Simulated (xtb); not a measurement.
C6H6O, SMILES C1C(=C=C)COC=1. All values are semi-empirical tight-binding results from xtb (GFN2-xTB unless named), good for trends rather than for accurate numbers. Geometry: GFN2-xTB. This is a generated structure with no PubChem entry under its InChIKey; it may be hypothetical. The values are those of a single conformer.

**Question.** Estimate the properties. (The exact figures need the calculation; the answer reports its results.)

**Answer.** 
The point group as xtb finds it comes out as Cs and the orbital gap is 3.42 eV. The dipole moment is 0.81 D and the zero-point energy is 61.8 kcal/mol. The G − E(el) at 298.15 K (modified RRHO) is 42.8 kcal/mol and the static polarisability (D4 model) is 70.5 bohr³. The solvation energy, GFN2-xTB/ALPB(water) comes out as -1.2 kcal/mol. The solvation energy, GFN2-xTB/ALPB(dmf) is -6.5 kcal/mol.

Computed IR lines (harmonic; lines under 4 % of the strongest left out, lines within 3 cm⁻¹ merged):
ν (cm⁻¹): 232 (w), 343 (w), 791 (w), 859 (m), 985 (s), 1048 (m), 1127 (m), 1161 (w), 1230 (m), 1270 (m), 1618 (vs), 2074 (s), 2901 (m), 2933 (m), 3050 (s), 3140 (w), 3187 (w) (against the strongest line: vs over 80 %, s over 45 %, m over 15 %, w over 4 %, vw less)
